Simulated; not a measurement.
Born–Oppenheimer molecular dynamics of C₃H₁₁BSi (16 atoms, charge 0, multiplicity 1). It starts from a relaxed structure.

Level of theory: RKS PBE-D4/STO-3G.

* ensemble: NVT, Langevin thermostat
* time step: 0.5 fs
* steps asked: 100
* set temperature: 700 K
* friction: 0.001 /fs
* seed: 82701

First frame:

```xyz
16
Properties=species:S:1:pos:R:3
B 0.465 1.364 1.643
C 0.456 1.676 0.140
Si 1.052 0.056 -0.693
C -0.044 -1.420 -0.252
C -1.555 -1.179 -0.531
H 1.452 1.494 2.281
H -0.488 0.903 2.170
H -0.540 1.897 -0.285
H 1.175 2.452 -0.177
H 1.014 0.282 -2.134
H 2.429 -0.215 -0.303
H 0.296 -2.300 -0.830
H 0.088 -1.675 0.817
H -1.942 -0.339 0.078
H -2.149 -2.079 -0.281
H -1.732 -0.940 -1.597
```

Question: How far do the bonds stretch over the last three quarters of this one trajectory? (Pairs bonded in most of those frames.)

Answer: 
```tsv
bond	mean (Å)	spread (Å)	shortest	longest
B1–C2	1.529	0.025	1.49	1.58
B1–H6	1.182	0.034	1.13	1.23
B1–H7	1.183	0.051	1.11	1.27
C2–Si3	1.927	0.043	1.86	1.97
C2–H8	1.105	0.014	1.08	1.13
C2–H9	1.107	0.013	1.09	1.13
Si3–C4	1.886	0.081	1.76	1.99
Si3–H10	1.461	0.022	1.43	1.49
Si3–H11	1.464	0.043	1.40	1.53
C4–C5	1.560	0.014	1.53	1.57
C4–H12	1.111	0.016	1.08	1.15
C4–H13	1.112	0.017	1.08	1.15
C5–H14	1.111	0.031	1.07	1.15
C5–H15	1.111	0.019	1.08	1.14
C5–H16	1.109	0.019	1.08	1.14
```

Mean temperature of the second half: 344 K. The mean temperature of the second half is 51 % below the set value. A run of 0.05 ps of so small a system gives no equilibrium averages. Limits of this set-up: minimal basis.

Run time: 3.2 min on 1 CPU thread of a shared host.
